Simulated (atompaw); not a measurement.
## Building the PAW (atompaw) potential for lead (Pb) (PBE, scalar-relativistic).

Input for atompaw 4.2.0.5:

```
Pb 82
GGA-PBE scalarrelativistic loggrid 2001 logderivrange -4 5 226
6 6 5 4 0 0
6 1 2
0 0 0
c
c
c
c
c
v
c
c
c
c
v
c
c
v
c
2
2.30 2.05 1.50 1.80
y
-0.35
n
y
1.2
n
y
-0.95
n
custom rrkj vanderbiltortho sinc
3 0 ultrasoft
2.30
1.65
2.30
2.30
2.30
2.30
PWSCFOUT
UPFDX 0.0125d0 UPFXMIN -7.d0 UPFZMESH 82.d0
END
```

Command:

```bash
atompaw < Pb.input > Pb.log
```

The program printed (summary file):

```
[... start of the log left out ...]
   Valence                  :     -870.28306760250359

 PAW parameters:
       lmax =            2
         rc =    2.3091946229739948
        irc =         1486
   rc_shape =    2.0541699132602007
    rc_vloc =    1.5069558562023520
    rc_core =    1.8023228406191976
   Vloc: Non norm-conserving form with l= 3;e=   0.0000E+00
   Projector type: RRKJ pseudization + Vanderbilt ortho.
   Sinc^2 compensation charge shape zeroed at   2.0542E+00

 Number of basis functions     6
 No.   n  nodes  l      Energy         Cp coeff         Occ
  1    6    5    0   -0.8849420E+00  0.6986294E+00  0.2000000E+01
  2  999    6    0   -0.3500000E+00  0.1523748E+01  0.0000000E+00
  3    6    4    1   -0.2570786E+00  0.1485147E+03  0.2000000E+01
  4  999    5    1    0.1200000E+01  0.1382901E+02  0.0000000E+00
  5    5    2    2   -0.1556497E+01 -0.3219241E+01  0.1000000E+02
  6  999    3    2   -0.9500000E+00 -0.1856640E+00  0.0000000E+00

 Eigenvalues of overlap operator (in the basis of projectors):
    1       -1.57497617E+00
    2        2.76888409E-03
    3        4.02610145E-01
    4        5.65177778E+01
    5        1.02052811E+02
    6        3.70101174E+02

The overlap operator has at least one negative eigenvalue!
It might be not positive definite...
Program is stopping.
This probably means that your projectors are too similar
or that your PAW basis is incomplete.
Advice: try to change your input parameters (f.i. : reference energies).
```

The run stopped because the overlap operator built from these waves and projectors is not positive definite.

The run took about 15 s on one core of a shared server CPU.
